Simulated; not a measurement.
A set of 12 reactions (ligand exchange), with CCSD(T)/CBS values in kJ/mol:

```tsv
reaction	ΔE
`[AlH2][NH]CS` + `NCN` → `NC[NH][AlH2]` + `NCS`	7.2
`FC1([SiH3])N[SiH2]1` + `N[SiH3]` → `[SiH3]N[SiH3]` + `FC1N[SiH2]1`	-62.3
`O[SiH](O)O[SiH](O)Cl` + CH₃OH → `CO[SiH](O)Cl` + `O[SiH](O)O`	18.3
`O[SiH2][NH][GeH2][OH]` + `S[SiH](Cl)Cl` → `O[SiH2]S[SiH](Cl)Cl` + `[NH2][GeH2][OH]`	7.7
`C=C(C)BC` + H₂S → `CBS` + `C=CC`	-74.2
`C[S][Ga]([F])[F]` + `O[SiH3]` → `[F][Ga]([F])[O][SiH3]` + CH₃SH	26.8
`F[SiH2]OC[SeH]` + `N[SiH2][SiH3]` → `F[SiH2]N[SiH2][SiH3]` + `OC[SeH]`	28.8
`FB[O][InH2]` + `[NH2][GaH][OH]` → `[OH][GaH][NH][InH2]` + `OBF`	27.1
`C[O][In]([F])[Cl]` + HCl → `C[O][In]([Cl])[Cl]` + H–F	-64.8
`C=N[SiH]([SiH3])Cl` + `[OH][In]([SH])[Cl]` → `[SiH3][O][In]([SH])[Cl]` + `C=N[SiH2]Cl`	-101.9
`CC[O][Ga]([CH3])[F]` + CH₃OH → `C[O][Ga]([CH3])[F]` + `CCO`	11.2
`C[SiH2][SiH](F)[SiH3]` + PH₃ → `F[SiH]([SiH3])P` + `C[SiH3]`	-27.2
```

Computed with an electronic-structure code on PBE0-D4/def2-TZVP structures; ΔE is electronic, products minus reactants. CCSD(T)/CBS adds triple-zeta CCSD(T) − MP2 to the extrapolated MP2 energy (def2 sets, frozen cores). This one scheme is used for every species. DFT in def2-TZVPP. B3LYP here is the variant with VWN-RPA as its local correlation; programs differ in this. def2 core potentials past Kr. For Ga, Ge, In, Se outer-core shells are correlated without core-valence functions, which leaves a few kJ/mol of doubt a bond. Scalar relativity is left out up to krypton. One conformer a species, not always the lowest.

(1) Give the mean, mean absolute and largest difference (level minus CCSD(T)/CBS, kJ/mol) for: PBE-D4, r2SCAN-D4, PBE0-D4, ωB97M-V, B2PLYP, r2SCAN, B3LYP, HF/def2-TZVPP, SCS-MP2/def2-TZVPP, CCSD/def2-TZVPP, SCS-MP2/def2-QZVPP, HF/CBS(def2), MP2/CBS(def2), CCSD/CBS(def2). (Estimate.)

The largest T1 diagnostic in the set is 0.016, for `C[O][In]([F])[Cl]` (customary mark 0.02).

CCSD(T)/CBS is a level of theory with its own doubt, and the functionals carry their triple-zeta basis error, so these figures describe this set and don't rank the functionals.

Answers

(1) The calculation gave: 
```csv
level,mean,mean absolute,largest
PBE-D4,3.9,8.2,33.4
r2SCAN-D4,1.8,3.8,11.2
PBE0-D4,1.5,5.0,21.5
ωB97M-V,0.7,1.3,4.2
B2PLYP,-0.4,2.6,7.0
r2SCAN,1.5,4.0,10.7
B3LYP,1.0,3.1,10.8
HF/def2-TZVPP,-4.4,7.8,-30.0
SCS-MP2/def2-TZVPP,-2.6,4.0,-12.6
CCSD/def2-TZVPP,-1.2,3.1,-11.2
SCS-MP2/def2-QZVPP,-2.3,3.3,-12.5
HF/CBS(def2),-4.5,8.7,-32.9
MP2/CBS(def2),-2.1,2.7,-6.0
CCSD/CBS(def2),-0.5,1.4,-4.2
```

Wall-clock times of runs on species here (2 to 14 atoms): PBE-D4/def2-TZVPP single point (47 runs), 0.2 to 6 s each on 2 to 4 threads, plus one NVIDIA H100 GPU for 5 of the runs; B97M-V/def2-TZVPP single point (35 runs), 0.45 to 19 s each on 2 to 4 threads; MP2/def2-QZVPP single point (35 runs), 3.5 to 31 s each on 2 to 4 threads, plus one NVIDIA H100 GPU for 8 of the runs; PBE0-D4/def2-TZVP vibrational analysis (34 runs), 1.2 s to 3.2 min each on 2 to 4 threads, plus one NVIDIA H100 GPU for one of the runs. They ran on various AMD EPYC, Arm Neoverse and Intel Xeon processors (where recorded). Some hosts and some GPUs were shared, and the program was a development build.
